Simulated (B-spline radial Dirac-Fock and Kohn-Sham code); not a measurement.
# Electron momentum distribution of Pu⁸⁴⁺: Compton profiles

System: Pu⁸⁴⁺ in the configuration [He] 2s2 2p6.

Method: the impulse approximation on Dirac-Fock orbitals of the configuration average with a finite nucleus. Computed with an atomic code on a B-spline grid. pz is in atomic units of momentum; subshell profiles are per electron, for a selection of subshells; open shells are spread over both j values by their weights.

```csv
pz,J total,J 1s1/2,J 2s1/2,J 2p1/2,J 2p3/2
10,0.1337,0.00699,0.0194,0.0120,0.0142
15,0.1184,0.00677,0.0141,0.0116,0.0134
20,0.1000,0.00649,0.00913,0.0107,0.0119
30,0.06458,0.00576,0.00299,0.00797,0.00778
40,0.03946,0.00494,0.000995,0.00518,0.00431
60,0.01608,0.00335,0.000623,0.00185,0.00111
100,0.004373,0.00138,0.000359,0.000268,9.04e-05
```

Question: What is the peak value J(0), and which subshell contributes most to it?

Answer: J(0) = 0.1472. The 2p3/2 subshell gives the largest part, 39 %.

Mean momentum ⟨p⟩ by subshell (a.u.): 1s1/2 116, 2s1/2 42.0, 2p1/2 54.1, 2p3/2 43.2.
